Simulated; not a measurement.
Species: the nobelium ion No5+. Configuration: [Rn] 5f11.

Calculated with a radial shooting solver on a logarithmic mesh with Libxc functionals: scalar-relativistic Kohn-Sham, LB94 model potential, spin-polarised, spherical densities, finite nucleus; open shells are filled with parallel spins first (spin-orbit coupling, left out, can overturn this in heavy ions); Fermi nuclear charge, rms radius 5.9 fm (estimated from 0.836 A^(1/3) + 0.57 fm).

Energy parts (eV):
kinetic: 1231721.64
electron-nucleus: -2568971.55
Hartree: 358504.30
(The LB94 potential has no energy functional, so no total or exchange-correlation energy is given.)

Orbitals (lengths in bohr, moments of r in powers of bohr):
orbital  occ.  eigenvalue (eV)   <1/r>
1s down     1        -150464.2   150.0
1s up       1        -150464.2   150.0
2s down     1        -29402.86   35.44
2s up       1        -29402.84   35.44
2p down     3        -23424.95   27.67
2p up       3        -23424.93   27.67
3s up       1        -7723.597   12.89
3s down     1        -7723.453   12.89
3p up       3        -6103.002   10.76
3p down     3        -6102.805   10.76
3d up       5        -4915.004   9.849
3d down     5        -4914.874   9.849
4s up       1        -2138.506   5.645
4s down     1        -2138.103   5.644
4p up       3        -1613.226   4.809
4p down     3        -1612.971   4.808
4d up       5        -1161.053   4.339
4d down     5        -1160.829   4.338
4f up       7        -709.5322   4.005
4f down     7        -709.2044   4.004
5s up       1        -554.6832   2.648
5s down     1        -554.4583   2.651
5p up       3        -383.4110   2.228
5p down     3        -382.8312   2.231
5d up       5        -226.6509   1.878
5d down     5        -225.7260   1.883
6s up       1        -138.5089   1.159
6s down     1        -137.0050   1.157
6p up       3         -95.3378  0.9156
6p down     3         -94.0850  0.9108
5f up       7         -82.6604   1.384
5f down     4         -81.3882   1.388

The highest occupied level is 5f down at -81.388 eV. Summed over all electrons, <r^2> = 40.62 bohr^2, which gives a Langevin (diamagnetic) susceptibility term of -32.2 x 10^-6 cm^3/mol. The spin density at the nucleus is -21.37 e/bohr^3 (1s -0.05, 2s 1.13, 3s -17.64, 4s 29.32, 5s -48.89, 6s 14.76). Spin moment in Bohr magnetons: 3. The electron density at the nucleus is 1.64e+07 e/bohr^3 (large components only). The density falls to 0.001 e/bohr^3 at r = 2.97 bohr. For comparison, the ionisation energy in NIST's Atomic Spectra Database is 74 eV (theoretical). In exact Kohn-Sham theory the highest level is minus the ionisation energy, but local and semilocal functionals leave it too shallow, through self-interaction and a potential that decays too fast; potentials with the right tail come closer.

Cost: the calculation behind this took 0.34 s of wall time on one thread (processor not recorded).
